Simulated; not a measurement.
Two isomers of C2H10SiSn: A = `C[SiH2][SnH2][CH3]`, B = `C[CH]([SiH3])[SnH3]`.

Gas-phase electronic energies from the program, PBE0-D4/def2-TZVP geometries. CCSD(T)/CBS is the MP2 limit (def2-TZVPP, def2-QZVPP) plus CCSD(T) − MP2 in def2-TZVPP, frozen cores. DFT in def2-TZVPP. B3LYP here is the variant with VWN-RPA as its local correlation; programs differ in this. def2 core potentials past Kr. For Sn outer-core shells are correlated without core-valence functions, which leaves a few kJ/mol of doubt a bond. One conformer a species, not always the lowest.

Task: Which is lower in electronic energy at CCSD(T)/CBS, and by how much? (Estimate.)

Result: The calculation gave: A, by 18.7 kcal/mol.

Task: Give E(B) − E(A) in kcal/mol with PBE0-D4, B3LYP-D4, r2SCAN-D4, CCSD/def2-TZVPP, ωB97M-V, B3LYP, CCSD(T)/def2-TZVPP. (Best estimate.)

Result: Computed: PBE0-D4 20.1, B3LYP-D4 19.1, r2SCAN-D4 20.0, CCSD/def2-TZVPP 17.7, ωB97M-V 18.2, B3LYP 20.7, CCSD(T)/def2-TZVPP 17.5. None reverses the order clearly.

Largest T1 diagnostic: 0.012.

The D4 term adds −1.6 kcal/mol with B3LYP and −0.8 kcal/mol with PBE0; it sums over pairs of atoms, weighted by their polarisabilities, and B3LYP, whose exchange is more repulsive, gets the larger term. In def2-TZVPP, CCSD(T) changes the Hartree–Fock value by −0.9 kcal/mol (the triples alone add −0.2 kcal/mol) and MP2 changes it by −0.9 kcal/mol.

Wall-clock times of runs on species here (14 atoms): PBE0-D4/def2-TZVPP single point (2 runs), 2.4 to 3 s each; B3LYP-D4/def2-TZVPP single point (2 runs), 2.1 to 3.6 s each; MP2/def2-QZVPP single point (2 runs), 3.7 s each; PBE0-D4/def2-TZVP relaxation (2 runs), 21 to 27 s each. They ran on one NVIDIA H100 GPU, with 2 threads of AMD EPYC 7R13. The hosts and some GPUs were shared, and the program was a development build.
